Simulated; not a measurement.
Isolated molecules relaxed with PBE0-D4/def2-TZVP; ΔE leaves out vibrations. CBS: MP2 limit from def2 TZ/QZ plus the TZ coupled-cluster correction, frozen cores. DFT in def2-TZVPP. For Br outer-core shells are correlated without core-valence functions, which leaves a few kJ/mol of doubt a bond. Scalar relativity is left out up to krypton. Each species was taken in one conformer, which may not be the lowest.

Reaction (substitution at a C–C bond): `CCCNC` + `OB(O)Br` → `COB(O)Br` + ethylmethylamine

**Question.** Is it downhill or uphill in electronic energy at CCSD(T)/CBS, and by how much? (Best estimate.)

**Answer.** The program gave: Uphill: ΔE = +49.5 kJ/mol.

**Question.** What do these levels give: r2SCAN0-D4, BHLYP-D4, PBE-QIDH, LC-ωPBE, HF/def2-TZVPP, CCSD/CBS(def2)? (An estimate is asked.)

**Answer.** The program gave: r2SCAN0-D4 48.2, BHLYP-D4 43.6, PBE-QIDH 50.8, LC-ωPBE 48.1, HF/def2-TZVPP 38.5, CCSD/CBS(def2) 49.2 kJ/mol.

Largest T1 diagnostic among the species: 0.011.

Leaving LDA and LC-ωPBE aside and taking each functional with its dispersion term where it has one, the values, not all of them listed here, spread over 10.3 kJ/mol, from BLYP-D4 to PBE-QIDH. LDA lies +5.4 kJ/mol from PBE without D4. In def2-TZVPP, CCSD(T) changes the Hartree–Fock value by +10.8 kJ/mol (the triples alone add +0.3 kJ/mol) and MP2 changes it by +15.0 kJ/mol.

Wall times of runs on species here (6 to 16 atoms): BLYP-D4/def2-TZVPP single point (4 runs), 0.75 to 2.1 s each; CCSD(T)/def2-TZVPP single point (4 runs), 19 s to 5.9 min each. They ran on 2 to 4 threads of Arm Neoverse V1 or Intel Xeon Platinum 8581C (where recorded). Some hosts were shared with other jobs. The program was a development build.
